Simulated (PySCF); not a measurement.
**Radial density of Ds⁶⁹⁺ (darmstadtium, charge +69)**

B2PLYP, [Kr] 4d5, high-spin 6S determinant. Calculation: PySCF 2.14, in an even-tempered Gaussian basis (17 s from 12 bohr⁻², ratio 2.5; 11 p from 16 bohr⁻², ratio 2.5; 8 d from 16 bohr⁻², ratio 2.5; 4 f from 69 bohr⁻², ratio 2.7; 3 g from 100 bohr⁻², ratio 2.7); the non-relativistic Hamiltonian (point nucleus).

```
r (bohr)  4πr²ρ (e/bohr)  4πr²(ρα − ρβ)
0.000242          0.6771         0.0000
0.000408           1.847         0.0000
0.000686           4.916         0.0000
 0.00115           12.55        -0.0001
 0.00194           29.87        -0.0002
 0.00326           63.23        -0.0005
 0.00549           110.4        -0.0006
 0.00923           142.9         0.0045
  0.0155           136.4         0.0826
  0.0261           162.9         0.8863
  0.0439           207.9         5.4287
  0.0739           176.8        11.5439
   0.124           167.5         0.1795
   0.209           77.07        23.9378
   0.352           31.53         9.6030
   0.592          0.2480         0.0899
```

A non-relativistic calculation at this Z misses sizeable relativistic shifts. Spin-orbit coupling, which splits the p, d and f shells strongly at this Z, is absent. Spin-orbit coupling is strong in this species (close to jj coupling), so the high-spin LS determinant is a model state, not a physical level.
